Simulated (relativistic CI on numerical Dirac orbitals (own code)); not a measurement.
# Pa XXXVII: q coefficients and field-shift factors

These numbers are calculated, not measured: Dirac-Coulomb-Breit CI, orbitals from a KLI potential per configuration, derivatives by finite differences, unscaled Slater integrals, QED left out (own radial code, finite nucleus).

Configurations in the expansion (outside the closed core [Ar] 3d10 4p6 4d10): 4s2.4f9, 4s.4f10, 4f11, 4f10.5s. Levels of other configurations are missing.

With x = (α/α₀)² − 1 an excitation energy changes as ω = ω₀ + qx; K = 2q/ω₀ is the relative enhancement. Terms are leading LS components, so labels can repeat. The field-shift factor is F = δν/δ⟨r²⟩ for the transition from the lowest level.

Lowest level 4s2.4f9 6H°_15/2.

```tsv
Level	ω₀ (cm⁻¹)	q (cm⁻¹)	K	F (GHz/fm²)
4s2.4f9 4F°_9/2	32048.2	-2370	-0.148	0.418
4s2.4f9 4G°_11/2	39052.8	6702	0.343	1.33
4s2.4f9 4D°_3/2	58104.9	-4334	-0.149	0.778
4s2.4f9 6H°_13/2	72682.2	85700	2.36	8.58
4s2.4f9 2D°_5/2	89134.8	14770	0.331	3.02
4s2.4f9 6H°_15/2	91241.9	64780	1.42	7.29
4s2.4f9 2F°_7/2	91388.5	37610	0.823	4.93
4s2.4f9 6F°_11/2	93005.1	88560	1.9	9.23
4s2.4f9 6F°_9/2	100597.0	89490	1.78	9.43
4s2.4f9 4F°_7/2	101299.9	82140	1.62	8.83
4s2.4f9 4K°_17/2	115910.2	69560	1.2	8.29
4s2.4f9 4D°_1/2	117429.3	84170	1.43	9.33
4s2.4f9 4M°_21/2	119280.1	70830	1.19	8.59
```

At this charge energies of transitions that change n are usually good to better than 1 %, and those within a shell (Δn = 0) to a few per cent. Terms inside the open d or f shell come out 10 to 20 % too wide with unscaled integrals.
